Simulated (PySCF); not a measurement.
Identify the unknown among the candidates.

| technique | computed result |
| --- | --- |
| Polarisability | 98.0 au [CAM-B3LYP/def2-SVPD] |
| UV, first state | lowest singlet excitation: 5.12 eV (242 nm, f = 0.000) [TDDFT CAM-B3LYP/def2-SVPD] |
| UV, strongest line | among the 6 lowest singlet transitions: S3 at 6.25 eV (198 nm, f = 0.032) [TDDFT CAM-B3LYP/def2-SVPD] |
| Dipole | 1.22 D [CAM-B3LYP/def2-SVPD] |
| Rotational structure | rotational constants A, B, C: 2.650, 1.509, 1.100 GHz [PBE0-D3(BJ)/def2-SVP] |

Electronic properties: PySCF, gas phase, density fitting. Levels stand in brackets. Isolated species at its PBE0-D3(BJ)/def2-SVP geometry (one conformer only).

**Question.** Which candidate is it?
A. `CCC1SCCS1`
B. `CCSC1CC1`
C. `C[C@@H]1CCCSS1`

**Answer.** A. It is `CCC1SCCS1`. Numbering: `[CH3:1][CH2:2][CH:3]1[S:4][CH2:5][CH2:6][S:7]1`. Its formula, C5H10S2, gives 1 degree of unsaturation: 1 ring and 0 π bonds in the structure found. The optimised geometry has point group C1 and is an asymmetric top.

The others, at the same levels:
- `CCSC1CC1` fails: its computed lowest singlet excitation is 5.63 eV (220 nm, f = 0.002) (against 5.12 eV), static isotropic polarisability is 80.4 au (against 98.0 au) and rotational constant A is 5.477 GHz (against 2.650 GHz).
- `C[C@@H]1CCCSS1` fails: its computed lowest singlet excitation is 4.20 eV (295 nm, f = 0.006) (against 5.12 eV), strongest line among the 6 lowest singlet transitions is S6 at 6.55 eV (189 nm, f = 0.040) (against S3 at 6.25 eV) and rotational constant A is 2.202 GHz (against 2.650 GHz).

Each candidate is one conformer, not necessarily the lowest. Dipoles, sizes and rotational constants follow the conformer. The torsions of the flexible species, by atom-mapped SMILES:
- `[CH3:1][CH2:2][S:3][CH:4]1[CH2:5][CH2:6]1`: C1–C2–S3–C4 68°, C2–S3–C4–C5 71°

The conformers of `CCC1SCCS1` and `C[C@@H]1CCCSS1` aren't listed.

Wall-clock times with 16 to 17 atoms in the input: TDDFT CAM-B3LYP/def2-SVPD (3 runs), 64 s to 1.9 min each; PBE0-D3(BJ)/def2-SVP geometry optimisation (3 runs), 47 s to 2.2 min each. They ran on one thread of Arm Neoverse N1 or Arm Neoverse V1 (where recorded). Each time covers all that its run computed. Some hosts were shared, so the times are rough.
